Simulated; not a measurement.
Compare A (`[BH3-][O+]=C(C)C`) with its isomer B (`CCB(C)O`).

Gas-phase electronic energies from the program, PBE0-D4/def2-TZVP geometries. CBS: MP2 limit from def2 TZ/QZ plus the TZ coupled-cluster correction, frozen cores. Functionals use def2-TZVPP. B3LYP here is the variant with VWN-RPA as its local correlation; programs differ in this. One conformer a species, not always the lowest.

A:

```xyz
14

B     1.747    0.743    0.868
O     0.438    0.993    0.003
C    -0.388    0.119   -0.269
C    -0.220   -1.270    0.204
C    -1.567    0.494   -1.088
H     2.290    1.816    0.913
H     2.373   -0.110    0.269
H     1.350    0.338    1.945
H    -0.131   -1.255    1.296
H    -1.030   -1.921   -0.116
H     0.749   -1.640   -0.148
H    -1.591   -0.122   -1.992
H    -2.482    0.267   -0.533
H    -1.538    1.549   -1.353
```

B:

Z-matrix (Å, degrees):
```
C
C 1 1.523
H 1 1.095 2 111.6
H 1 1.095 2 111.7 3 -120.5
H 1 1.092 2 112.2 3 119.9
B 2 1.580 1 116.7 3 60.3
H 2 1.099 1 110.0 3 -177.3
H 2 1.098 1 110.3 3 -63.3
O 6 1.363 2 121.0 1 3.8
C 6 1.569 2 122.0 1 -175.3
H 9 0.962 6 112.7 2 -1.0
H 10 1.097 6 109.0 2 78.9
H 10 1.093 6 112.5 2 -38.3
H 10 1.092 6 112.7 2 -162.2
```

Question: Which isomer does CCSD(T)/CBS put lower? Give the gap. (Estimate.)

Answer: The calculation gave: B, by 61.1 kcal/mol.

Question: Give E(B) − E(A) in kcal/mol with B3LYP, PBE0-D4, B3LYP-D4, r2SCAN-D4, BLYP-D4, MP2/def2-TZVPP, LDA (SPW92). (An estimate is asked.)

Answer: Computed: B3LYP -57.4, PBE0-D4 -59.2, B3LYP-D4 -57.0, r2SCAN-D4 -57.6, BLYP-D4 -53.5, MP2/def2-TZVPP -61.9, LDA (SPW92) -54.9. None reverses the order clearly.

Question: Does the order hold for the free energy at 298.15 K (harmonic terms from PBE0-D4)? (Best estimate.)

Answer: The calculation gave: Yes: G(B) − G(A) = -58.7 kcal/mol, for one conformer each. Modes under 60 cm⁻¹, often nearly free rotors, make the harmonic entropy too high.

Largest T1 diagnostic: 0.015.

At CCSD(T), def2-SVP lies +2.9 kcal/mol from the extrapolated value and def2-TZVPP +1.5 kcal/mol. From r2SCAN to r2SCAN0 (25 % exact exchange), in def2-TZVPP and without D4, E(B) − E(A) moves by −3.0 kcal/mol.

Wall-clock times of runs on species here (14 atoms): BLYP-D4/def2-TZVPP single point (2 runs), 2.4 to 11 s each; PBE0-D4/def2-TZVPP single point (2 runs), 3 to 12 s each; B3LYP-D4/def2-TZVPP single point (2 runs), 4.9 to 17 s each; CCSD(T)/def2-SVP single point (2 runs), 8 to 19 s each; CCSD(T)/def2-TZVPP single point (2 runs), 4.1 to 5.6 min each; PBE0-D4/def2-TZVP vibrational analysis (2 runs), 3.1 to 8.9 min each. They ran on 4 threads of Arm Neoverse V2 or Intel Xeon at 2.5 GHz. The hosts were shared, so the times are rough. The program was a development build.
